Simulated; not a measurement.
Reaction (formal exchange of groups at a C–S bond): `C#CSCN` + `CN[SiH3]` → `CN[SiH2]CN` + `C#CS`

Program: an electronic-structure code. Geometries: PBE0-D4/def2-TZVP. ΔE: electronic, gas phase. CCSD(T)/CBS is the MP2 limit (def2-TZVPP, def2-QZVPP) plus CCSD(T) − MP2 in def2-TZVPP, frozen cores. This one scheme is used for every species. Functionals use def2-TZVPP. Each species was taken in one conformer, which may not be the lowest.

**Question.** Is it downhill or uphill in electronic energy at CCSD(T)/CBS, and by how much? (An estimate is asked.)

**Answer.** The program gave: Downhill: ΔE = -7.1 kJ/mol.

**Question.** What do these levels give: PBE-D4, r2SCAN-D4, PBE0-D4, B2PLYP, PBE, r2SCAN, PBE0, SCS-MP2/def2-TZVPP, CCSD/def2-TZVPP, MP2/def2-QZVPP, SCS-MP2/def2-QZVPP, CCSD/CBS(def2)? (Estimate.)

**Answer.** The program gave: PBE-D4 2.8, r2SCAN-D4 1.4, PBE0-D4 -2.3, B2PLYP -1.6, PBE 4.1, r2SCAN 1.9, PBE0 -1.1, SCS-MP2/def2-TZVPP -3.8, CCSD/def2-TZVPP -10.1, MP2/def2-QZVPP -3.2, SCS-MP2/def2-QZVPP -3.9, CCSD/CBS(def2) -10.2 kJ/mol.

Largest T1 diagnostic among the species: 0.013.

From PBE to PBE0 (25 % exact exchange), in def2-TZVPP and without D4, ΔE moves by −5.2 kJ/mol.

Wall-clock times of runs on species here (5 to 15 atoms): PBE-D4/def2-TZVPP single point (4 runs), 1.9 to 4.6 s each; PBE0-D4/def2-TZVP vibrational analysis (3 runs), 43 s to 2.8 min each. They ran on 2 to 4 threads of Arm Neoverse V1 (where recorded). Some hosts were shared, and the program was a development build.
